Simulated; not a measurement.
Trend from Fe+ to Hs+: ionisation energy by Delta-SCF between NIST ground configurations, and size. All-electron calculation, Dirac Kohn-Sham, PBE, spin-unpolarised, spherical densities, finite nucleus; open shells fill j = l - 1/2 first; Fermi nuclear charge, rms radius of each element as measured or else 0.836 A^(1/3) + 0.57 fm. Program: a radial shooting solver on a logarithmic mesh with Libxc functionals.

| species | configuration | configuration of the ion | IE (eV) | NIST (eV) | kind | -e(HOMO) (eV) | outermost | <r> outermost (bohr) | r at 0.001 e/bohr^3 (bohr) |
|---|---|---|---|---|---|---|---|---|---|
| Fe+ | [Ar] 3d6 4s1 | [Ar] 3d6 | 16.198 | 16.199 | exp. | 12.323 (4s1/2) | 4s1/2 | 2.71 | 3.88 |
| Ru+ | [Kr] 4d7 | [Kr] 4d6 | 17.988 | 16.8 | semi-emp. | 12.364 (4d5/2) | 4d5/2 | 1.65 | 3.83 |
| Os+ | [Xe] 4f14 5d6 6s1 | [Xe] 4f14 5d6 | 16.828 | 17 | semi-emp. | 13.059 (6s1/2) | 6s1/2 | 2.79 | 4.16 |
| Hs+ | [Rn] 5f14 6d5 7s2 | [Rn] 5f14 6d5 7s1 | 19.419 | 18.2 | semi-emp. | 12.883 (6d5/2) | 7s1/2 | 2.62 | 4.31 |

Reference values: NIST Atomic Spectra Database (exp. = measured, semi-emp. = semi-empirical, theory = theoretical value adopted there). Spin polarisation and multiplet splitting are left out, so open shells lie too high by an amount that depends on their filling.

Beside tabulated values, note that spin-unpolarised runs miss the spin-polarisation part of the exchange energy of open shells.

Time and hardware: 8 timed runs behind this took 0.08 to 0.2 s of wall time each (median 0.12 s), on one thread (processor not recorded).
